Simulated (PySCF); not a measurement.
**C2H6SZn: core ionisation energies**

Species: ZnMe(SMe), C₂H₆SZn (singlet state).
Bonds: Zn1–C2, Zn1–S6, S6–C7. Hydrogens: H3, H4, H5 on C2; H8, H9, H10 on C7.

Computed with delta-SCF UKS SCAN, pcX-2 on the ionised atom (unc-x2c-TZVPall on a metal), pcseg-1 elsewhere, spin-free X2C in PySCF 2.14.0. These are vertical core ionisation energies against the vacuum level, from separate self-consistent calculations with and without the core hole.

Question: Give the core binding energies atom by atom.

Answer: 
| atom(s) | bonded to | level | binding energy (eV) | above the level's lowest (eV) | count |
| --- | --- | --- | --- | --- | --- |
| S6 | C and Zn | S 1s | 2475.94 | 0.00 | 1 |
| C7 | S and 3 H | C 1s | 291.16 | +1.29 | 1 |
| C2 | 3 H and Zn | C 1s | 289.87 | 0.00 | 1 |

The listed C 1s values span 1.29 eV, from C2 (bonded to 3 H and Zn) to C7 (bonded to S and 3 H).

Question: Which photon wavelength matches the S 1s of S6 threshold?

Answer: λ = hc/E = 12398.42 eV Å / 2475.94 eV = 5.008 Å.

Question: Which photon energy gives electrons from S 1s of S6 a kinetic energy of 100 eV, and what is their de Broglie wavelength?

Answer: hν = 2475.94 + 100 = 2575.94 eV, recoil neglected; λ = 12.264 Å/√(E/eV) = 1.23 Å.

Not every level is listed. No level of zinc is listed. Isolated species at its PBE0-D3(BJ)/def2-SVP geometry, gas phase. Metal 2p energies of this one-determinant scheme are less reliable than its 1s energies.

Time: 25 s of wall time; peak memory 0.55 GiB. Hardware: one thread of an Intel Xeon 6975P-C, no GPU, on a shared host.
